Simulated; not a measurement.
Results of a calculation; reference values are marked as such.
Species: O. Configuration: [He] 2s2 2p4 (the NIST ground configuration). Code: a radial shooting solver on a logarithmic mesh with Libxc functionals. Model: Dirac Kohn-Sham, PBE, spin-unpolarised, spherical densities, point nucleus; open shells are shared between the two j in proportion to 2j + 1.

X-ray form factor f0, the Fourier transform of the density (f0(0) = 8):

| sin(theta)/lambda (1/angstrom) | f0 (electrons) |
|---|---|
| 0.05 | 7.788 |
| 0.1 | 7.216 |
| 0.15 | 6.432 |
| 0.2 | 5.586 |
| 0.25 | 4.782 |
| 0.3 | 4.077 |
| 0.4 | 3.014 |
| 0.5 | 2.351 |
| 0.6 | 1.957 |
| 0.8 | 1.572 |
| 1 | 1.376 |
| 1.25 | 1.180 |
| 1.5 | 0.994 |
| 2 | 0.671 |

The calculation behind this took 0.07 s of wall time on one thread (processor not recorded).
